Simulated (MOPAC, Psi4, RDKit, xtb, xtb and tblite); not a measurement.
Two geometries of C9H10O2, SMILES c1cc(ccc1OC)C(=O)C, relaxed at GFN2-xTB with one dihedral held; other torsions can differ between them too.

Structure A

```
21

C     -3.8403     0.1073     0.5554
O     -2.7647    -0.7608     0.8215
C     -1.5038    -0.3442     0.5355
C     -0.4847    -1.2611     0.8051
C      0.8321    -0.9370     0.5664
C      1.1692     0.3111     0.0468
C      2.5778     0.6655    -0.2846
C      3.5370     0.5914     0.8780
O      2.9195     0.9707    -1.4012
C      0.1501     1.2053    -0.2567
C     -1.1734     0.8973     0.0008
H     -4.7360    -0.4336     0.8565
H     -3.7641     1.0317     1.1370
H     -3.9062     0.3509    -0.5096
H     -0.7581    -2.2271     1.1991
H      1.6027    -1.6656     0.7696
H      4.5364     0.8764     0.5603
H      3.5542    -0.4199     1.2775
H      3.1961     1.2560     1.6695
H      0.4023     2.1627    -0.6881
H     -1.9349     1.6252    -0.2300
```

Structure B

```
21

C     -3.2887    -1.9227     0.4969
O     -2.8590    -0.6180     0.1862
C     -1.5297    -0.3748     0.0832
C     -0.5247    -1.3204     0.2737
C      0.7974    -0.9493     0.1366
C      1.1594     0.3585    -0.1818
C      2.6013     0.6764    -0.2874
C      2.9859     2.1331    -0.1765
O      3.4315    -0.1891    -0.4620
C      0.1458     1.3024    -0.3626
C     -1.1752     0.9391    -0.2409
H     -4.3763    -1.8768     0.5179
H     -2.9716    -2.6415    -0.2651
H     -2.9214    -2.2436     1.4766
H     -0.7619    -2.3414     0.5276
H      1.5832    -1.6767     0.2768
H      4.0659     2.2133    -0.0830
H      2.5040     2.5940     0.6819
H      2.6740     2.6593    -1.0768
H      0.3856     2.3221    -0.6200
H     -1.9670     1.6563    -0.3900
```

Which is lower in energy at the level B3LYP-D3(BJ)/def2-SVP // GFN2-xTB (Psi4 1.11), and by how much?

B is lower, by 5.06 kcal/mol (dihedral C5–C6–C7–O9: 120° in A, 20° in B).

E(B) − E(A) in kcal/mol at the other levels, on the same two geometries: GFN2-xTB (xtb and tblite) -2.36; MMFF94 // GFN2-xTB (RDKit) -3.38; B3LYP/def2-SVP // GFN2-xTB (Psi4) -4.98; PBE/def2-SVP // GFN2-xTB (Psi4) -5.19; PBE-D3(BJ)/def2-SVP // GFN2-xTB (Psi4) -5.23; UFF // GFN2-xTB (RDKit) -3.80; PM7, restricted, heats of formation // GFN2-xTB (MOPAC) -1.00; AM1, restricted, heats of formation // GFN2-xTB (MOPAC) -1.35; GFN1-xTB // GFN2-xTB (xtb) -2.85.
